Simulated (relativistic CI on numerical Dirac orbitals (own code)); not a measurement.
Hs LXII: computed level list

These numbers are calculated, not measured: Dirac-Coulomb-Breit CI, KLI orbitals optimised for each configuration, a model potential for QED, unscaled Slater integrals (own radial code, finite nucleus).

Configuration list (outside the closed core [Ar] 3d10): 4s2 4p6 4d10 4f, 4s2 4p6 4d9 4f2, 4s2 4p5 4d10 4f2, 4s2 4p6 4d10 5s, 4s2 4p6 4d10 5p, 4s 4p6 4d10 4f2, 4s2 4p6 4d9 4f 5s, 4s2 4p6 4d10 5d, 4s2 4p6 4d9 4f 5p, 4s2 4p6 4d10 5f, 4s2 4p6 4d10 5g, 4s2 4p5 4d10 4f 5s, 4s2 4p6 4d10 6s, 4s2 4p6 4d9 4f 5f, 4s2 4p6 4d10 6p, 4s2 4p6 4d10 6d, 4s2 4p6 4d10 6f, 4s 4p6 4d10 5s2, 4s2 4p6 4d10 7s, 4s2 4p6 4d10 7p, 4s 4p6 4d10 4f 5p, 4s 4p6 4d10 5s 5d, 4s2 4p6 4d10 8s, 4p6 4d10 4f3, 4p6 4d9 4f4, 4p5 4d10 4f4, 4p6 4d9 4f3 5s. Double excitations out of closed p, d and f shells are left out; levels of such configurations are missing from the list, as are those of other unlisted configurations, and high levels can miss mixing partners. These lack a partner that the ground configuration has and come out too high: 4s2 4p6 4d9 4f 5p, 4s2 4p5 4d10 4f 5s, 4s2 4p6 4d9 4f 5f.

The lowest level is 4s2 4p6 4d10 4f 2F°_5/2, with 100 % of that term; Hund's rules for 4s2 4p6 4d10 4f give 2F° with J = 5/2, in agreement.

```csv
No.,Configuration,Term,J,E (Ry),%,Next component (%),Landé g,jj configuration (%)
1,4s2 4p6 4d10 4f,2F°,5/2,0.0000,100,,0.846,4f5/2 (100)
2,4s2 4p6 4d10 4f,2F°,7/2,2.8155,100,,1.133,4f7/2 (100)
3,4s2 4p6 4d9 4f2,4F,5/2,26.7583,34,32 4G,0.889,4d5/2^5 4f5/2^2 (99)
4,4s2 4p6 4d9 4f2,4F,3/2,26.7965,84,13 2D,0.470,4d5/2^5 4f5/2^2 (95)
5,4s2 4p6 4d9 4f2,4G,7/2,27.0885,34,24 2F,0.970,4d5/2^5 4f5/2^2 (97)
6,4s2 4p6 4d9 4f2,2K,13/2,27.2299,45,30 4K,0.972,4d5/2^5 4f5/2^2 (100)
7,4s2 4p6 4d9 4f2,4H,9/2,27.4269,31,24 2G,0.970,4d5/2^5 4f5/2^2 (99)
8,4s2 4p6 4d9 4f2,2D,5/2,27.5707,25,23 4F,1.009,4d5/2^5 4f5/2^2 (97)
9,4s2 4p6 4d9 4f2,4I,11/2,27.5865,30,29 2I,0.965,4d5/2^5 4f5/2^2 (99)
10,4s2 4p6 4d9 4f2,4D,3/2,27.9199,33,19 2P,1.104,4d5/2^5 4f5/2^2 (96)
11,4s2 4p6 4d9 4f2,4G,7/2,27.9257,30,25 2F,1.006,4d5/2^5 4f5/2^2 (98)
12,4s2 4p6 4d9 4f2,4P,1/2,28.1589,53,20 4D,1.780,4d5/2^5 4f5/2^2 (95)
13,4s2 4p6 4d9 4f2,2H,9/2,28.2210,30,26 2G,0.998,4d5/2^5 4f5/2^2 (99)
14,4s2 4p6 4d9 4f2,2D,5/2,29.2739,32,20 4D,1.188,4d5/2^5 4f5/2^2 (94)
15,4s2 4p6 4d9 4f2,4F,7/2,29.4451,41,24 4D,1.169,4d5/2^5 4f5/2 4f7/2 (99)
16,4s2 4p6 4d9 4f2,4K,15/2,29.7379,70,25 2K,1.079,4d5/2^5 4f5/2 4f7/2 (100)
17,4s2 4p6 4d9 4f2,4F,9/2,29.7606,40,39 4G,1.193,4d5/2^5 4f5/2 4f7/2 (96)
18,4s2 4p6 4d9 4f2,4F,5/2,29.8142,47,36 2F,0.963,4d5/2^5 4f5/2 4f7/2 (97)
19,4s2 4p6 4d9 4f2,4H,11/2,29.9618,51,30 4G,1.145,4d5/2^5 4f5/2 4f7/2 (99)
20,4s2 4p6 4d9 4f2,2G,7/2,30.0202,38,32 4D,1.094,4d5/2^5 4f5/2 4f7/2 (98)
21,4s2 4p6 4d9 4f2,4H,13/2,30.0787,37,34 2I,1.117,4d5/2^5 4f5/2 4f7/2 (99)
22,4s2 4p6 4d9 4f2,2H,9/2,30.2493,46,31 2G,0.997,4d5/2^5 4f5/2 4f7/2 (99)
23,4s2 4p6 4d9 4f2,2L,17/2,30.2836,74,26 4K,1.079,4d5/2^5 4f5/2 4f7/2 (98)
24,4s2 4p6 4d9 4f2,4D,5/2,30.2960,33,31 2F,1.143,4d5/2^5 4f5/2 4f7/2 (98)
25,4s2 4p6 4d9 4f2,4I,13/2,30.3330,41,27 2K,1.055,4d5/2^5 4f5/2 4f7/2 (100)
26,4s2 4p6 4d9 4f2,2H,11/2,30.3894,35,27 2I,1.055,4d5/2^5 4f5/2 4f7/2 (100)
27,4s2 4p6 4d9 4f2,2D,3/2,30.3984,56,17 2P,0.928,4d5/2^5 4f5/2 4f7/2 (98)
28,4s2 4p6 4d9 4f2,4G,9/2,30.4030,52,21 2H,1.106,4d5/2^5 4f5/2 4f7/2 (98)
29,4s2 4p6 4d9 4f2,2G,7/2,30.4200,26,25 2F,1.091,4d5/2^5 4f5/2 4f7/2 (97)
30,4s2 4p6 4d9 4f2,4D,1/2,30.5329,45,43 2P,0.594,4d5/2^5 4f5/2 4f7/2 (99)
31,4s2 4p6 4d9 4f2,4P,3/2,30.8045,44,32 2D,1.226,4d5/2^5 4f5/2 4f7/2 (98)
32,4s2 4p6 4d9 4f2,4H,11/2,30.8293,58,19 2H,1.101,4d5/2^5 4f5/2 4f7/2 (99)
33,4s2 4p6 4d9 4f2,4D,7/2,31.0021,33,30 2G,1.114,4d5/2^5 4f5/2 4f7/2 (99)
34,4s2 4p6 4d9 4f2,2H,9/2,31.0269,44,35 2G,1.034,4d5/2^5 4f5/2 4f7/2 (98)
35,4s2 4p6 4d9 4f2,2D,5/2,31.2857,35,18 4F,1.163,4d5/2^5 4f5/2 4f7/2 (94)
36,4s2 4p6 4d9 4f2,2K,15/2,31.3236,60,27 4I,1.077,4d5/2^5 4f5/2 4f7/2 (94)
37,4s2 4p6 4d9 4f2,4F,9/2,31.3864,41,29 2G,1.133,4d5/2^5 4f5/2 4f7/2 (99)
38,4s2 4p6 4d9 4f2,2I,13/2,31.4690,56,22 4H,1.072,4d5/2^5 4f5/2 4f7/2 (94)
39,4s2 4p6 4d9 4f2,2H,11/2,31.5350,51,35 2I,1.037,4d5/2^5 4f5/2 4f7/2 (96)
40,4s2 4p6 4d9 4f2,4F,7/2,31.6160,54,31 2F,1.194,4d5/2^5 4f5/2 4f7/2 (98)
41,4s2 4p6 4d9 4f2,2P,1/2,31.6577,44,32 4P,1.485,4d5/2^5 4f5/2 4f7/2 (93)
42,4s2 4p6 4d9 4f2,2P,3/2,31.7202,33,23 4D,1.238,4d5/2^5 4f5/2 4f7/2 (98)
43,4s2 4p6 4d9 4f2,4P,5/2,31.8117,41,38 2F,1.209,4d5/2^5 4f5/2 4f7/2 (99)
44,4s2 4p6 4d9 4f2,4G,5/2,32.0206,38,25 2F,0.865,4d5/2^5 4f5/2 4f7/2 (80)
45,4s2 4p6 4d9 4f2,4K,17/2,32.5372,74,26 2L,1.135,4d5/2^5 4f7/2^2 (98)
```

Energies count from the lowest computed level; ° marks odd parity. Filled j subshells are mostly left out of the jj labels.

The mean weight of the leading LS term, summed over parents, in these 45 levels is 47 %, and that of the leading jj configuration (from the same eigenvectors) 97 %, so jj coupling describes them better and the LS labels are nominal.

At this charge energies of transitions that change n are usually good to better than 1 %, and those within a shell (Δn = 0) to a few per cent.

LS names give the leading component of a level, which can be under half, so a name can repeat, a term be missing and a line seem to break the LS rules.

Run time: the calculation behind this needed 4.6 s (wall time) on one thread of Intel Xeon Platinum 8375C (Ice Lake). The host was shared with other jobs.
